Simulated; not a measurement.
H2Te, charge -1, doublet, at the geometry of the source list (a state made from the parent by changing its charge; the spin is typed, not shown lowest) (all electrons, no relativity) (a gas-phase anion, which may not be bound at this level). Base run: B3LYP/STO-3G.

Input for the program:
Input:
```yaml
crystal:
  periodic: [false, false, false]
  atoms:
    - {symbol: Te, position_ang: [-0.00170000, 0.78910000, 0.00000000]}
    - {symbol: H, position_ang: [-1.13910000, -0.39800000, 0.00000000]}
    - {symbol: H, position_ang: [1.14080000, -0.39100000, 0.00000000]}
basis:
  gaussian:
    orbitals: STO-3G
hamiltonian:
  xc: b3lyp
total_charge: -1
magnetization: {spin_polarized: true, initial_magnetization: 1}
```

Each row names what was changed in the base input (with any setting that the change needs).

```json
[
 {"change": "base", "ΔE vs base (eV)": "0.00", "<S^2>": "0.755", "outcome": "converged"},
 {"change": "reference = restricted open-shell", "ΔE vs base (eV)": "0.03", "<S^2>": "0.750", "outcome": "converged"},
 {"change": "charge = -1; multiplicity = 6; reference = restricted open-shell", "ΔE vs base (eV)": "-", "<S^2>": "-", "outcome": "input refused"},
 {"change": "charge = 1; multiplicity = 2; reference = restricted open-shell", "ΔE vs base (eV)": "0.84", "<S^2>": "0.750", "outcome": "converged"},
 {"change": "charge = 0; multiplicity = 1", "ΔE vs base (eV)": "-6.80", "<S^2>": "0.000", "outcome": "converged"},
 {"change": "charge = 1; multiplicity = 2", "ΔE vs base (eV)": "0.83", "<S^2>": "0.752", "outcome": "converged"},
 {"change": "charge = -1; multiplicity = 4; reference = restricted open-shell", "ΔE vs base (eV)": "9.13", "<S^2>": "3.750", "outcome": "converged"},
 {"change": "charge = 0; multiplicity = 3", "ΔE vs base (eV)": "-0.96", "<S^2>": "2.005", "outcome": "converged"},
 {"change": "charge = -1; multiplicity = 6", "ΔE vs base (eV)": "-", "<S^2>": "-", "outcome": "input refused"},
 {"change": "charge = -1; multiplicity = 4", "ΔE vs base (eV)": "9.13", "<S^2>": "3.750", "outcome": "converged"},
 {"change": "charge = -2; multiplicity = 1", "ΔE vs base (eV)": "16.83", "<S^2>": "0.000", "outcome": "converged"},
 {"change": "charge = 0; multiplicity = 3; reference = restricted open-shell", "ΔE vs base (eV)": "-0.93", "<S^2>": "2.000", "outcome": "converged"}
]
```

All states are at the same geometry, so the differences are vertical. Another spin state of an ion may lie lower. Anions depend strongly on diffuse functions, and one that lies above the neutral species isn't bound at this level. A row whose <S^2> is well above S(S+1) is a mixture of spin states.

- charge = -1; multiplicity = 6; reference = restricted open-shell: ended with `Error: 30 electrons of one spin do not fit in 29 independent orbitals`
- charge = -1; multiplicity = 6: ended with `Error: 30 electrons of one spin do not fit in 29 independent orbitals`
